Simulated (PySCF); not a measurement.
H6OSi2, charge +1, doublet, at a GFN2-xTB geometry (a state made from the parent by changing its charge; the spin is typed, not shown lowest).

Here is a job for PySCF.
```python
from pyscf import gto, scf

mol = gto.Mole()
mol.atom = '''
    Si    1.58968807   -0.31912383    0.11186273
    O     0.01128648    0.04259495   -0.05898121
    Si   -1.59905322    0.28377995   -0.06292207
    H     1.94507558   -0.84035872   -1.22785096
    H     2.21573731    1.02067942    0.19327172
    H     1.73660238   -1.21029802    1.25307240
    H    -2.17744350   -0.45342710    1.05068702
    H    -1.97801718   -0.12352865   -1.43555598
    H    -1.70113435    1.76098778   -0.04694370
'''
mol.basis = 'sto-3g'
mol.charge = 1
mol.spin = 1
mol.verbose = 4
mol.build()

mf = scf.UHF(mol)
mf.kernel()
mf.analyze()
```

### Question
Estimate the HOMO energy that HF/STO-3G run with PySCF returns for this input.

### Answer
-16.90 eV

### Question
What is the computed number of basis functions (HF/STO-3G)?

### Answer
29

### Question
What is the computed <S^2> (HF/STO-3G)?

### Answer
0.759

These values belong to the state on which the SCF converged, which isn't shown to be the lowest.
